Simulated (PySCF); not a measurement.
Ga(H)(F)2(AsH3) (AsF2GaH4), SMILES [AsH3].[GaH]([F])[F] (of its parts, which are bonded in the computed structure), neutral, multiplicity 1. Atoms are numbered in the order given.

```xyz
8

Ga    -1.1119     0.3348     0.0000
H     -1.4777     1.8432     0.0000
F     -1.2530    -0.6532     1.4627
F     -1.2530    -0.6532    -1.4627
As     1.5651     0.0042     0.0000
H      2.4667     0.4308    -1.1405
H      1.9182    -1.4656     0.0000
H      2.4667     0.4308     1.1405
```
Charge 0, spin multiplicity 1.

Coordinates come from a B3LYP-D3(BJ)/def2-SVP optimisation. The structure was generated by enumeration; whether it is a known compound was not checked.

Computed with PBE/def2-TZVP in PySCF.

Symmetry labels are those of the subgroup Cs that the program uses (full group Cs).

Computed valence orbital energies around the gap with their symmetry:
```tsv
orbital	symmetry	energy (eV)
HOMO−7	A'	-10.41
HOMO−6	A"	-9.35
HOMO−5	A'	-9.18
HOMO−4	A'	-9.10
HOMO−3	A"	-8.30
HOMO−2	A"	-8.10
HOMO−1	A'	-7.98
HOMO	A'	-7.45
LUMO	A'	-1.40
LUMO+1	A'	-1.29
LUMO+2	A"	-1.25
LUMO+3	A'	-0.26
```
